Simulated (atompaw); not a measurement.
**Building the PAW (atompaw) potential for magnesium (PBEsol, non-relativistic).**

Mg (Z = 12), PAW, made with atompaw 4.2.0.5 (PBEsol, non-relativistic). Core [He], reference 2s2 2p6 3s2 3p0. Waves: 2s (bound); 3s (bound); 2p (bound); 3p (bound, empty). Local part: troulliermartins scheme with l = 2 at 0 Ry, radius 1.05 bohr. Core correction: smooth core density matched at 0.75 bohr. Augmentation charge: sinc compensation charge, radius 0.85 bohr; PAW radius 1.15 bohr; waves and projectors: bloechl.

All-electron outer shells of the reference configuration (PBEsol, non-relativistic, ld1.x):

```json
{"shell": "1s", "level (eV)": "-1254.19", "outermost node (bohr)": "–", "outermost maximum (bohr)": "0.09"}
{"shell": "2s", "level (eV)": "-79.30", "outermost node (bohr)": "0.18", "outermost maximum (bohr)": "0.55"}
{"shell": "2p", "level (eV)": "-46.59", "outermost node (bohr)": "–", "outermost maximum (bohr)": "0.48"}
{"shell": "3s", "level (eV)": "-4.67", "outermost node (bohr)": "0.91", "outermost maximum (bohr)": "2.56"}
{"shell": "3p", "level (eV)": "-1.31", "outermost node (bohr)": "0.96", "outermost maximum (bohr)": "3.50"}
```

Question: Is a potential produced?

Answer: No. atompaw 4.2.0.5 stopped with "atompaw: terminating projector 1000": the iteration for the Blöchl projector did not settle.

Timing: the atompaw run behind this lasted 0.25 s of wall time on one thread (processor not recorded).
